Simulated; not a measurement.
Results of a calculation; reference values are marked as such.
Se II, 33 electrons, occupied as [Ar] 3d9 4s2 4p3 4d1 (not the ground configuration).

Code: a radial shooting solver on a logarithmic mesh with Libxc functionals. Model: Dirac Kohn-Sham, HCTH/407, spin-unpolarised, spherical densities, point nucleus; open shells fill j = l - 1/2 first.

Energy parts (hartree):
| part | energy |
|---|---|
| total | -2428.83222 |
| kinetic | 2486.94312 |
| electron-nucleus | -5834.53325 |
| Hartree | 1007.23026 |
| exchange-correlation | -88.47235 |

Orbitals (lengths in bohr, moments of r in powers of bohr; r(max) is where P^2 peaks):
orbital  occ.  eigenvalue (hartree)   r(max)
1s1/2       2             -460.3112  0.02882
2s1/2       2             -60.27922   0.1646
2p1/2       2             -54.24473   0.1296
2p3/2       4             -52.70987   0.1327
3s1/2       2              -8.90653   0.5004
3p1/2       2              -6.82883   0.4918
3p3/2       4              -6.60680   0.5002
3d3/2       4              -3.01582   0.4441
3d5/2       5              -2.98058   0.4467
4s1/2       2              -1.21577    1.429
4p1/2       2              -0.75986    1.608
4p3/2       1              -0.73895    1.635
5s1/2       0              -0.25425    4.124
4d3/2       1              -0.19910    2.627
4d5/2       0              -0.19813    2.644
5p1/2       0              -0.17807    5.206
5p3/2       0              -0.17589    5.277

The highest occupied level is 4d3/2 at -5.418 eV. The configuration is held as typed, so some empty levels lie below it. Summed over all electrons, <r^2> = 42.41 bohr^2, which gives a Langevin (diamagnetic) susceptibility term of -33.6 x 10^-6 cm^3/mol. The density falls to 0.001 e/bohr^3 at r = 4.26 bohr.

Time and hardware: the run behind this took 0.2 s (wall time) on one thread of Arm Neoverse N1. The host was shared, so the time is rough.
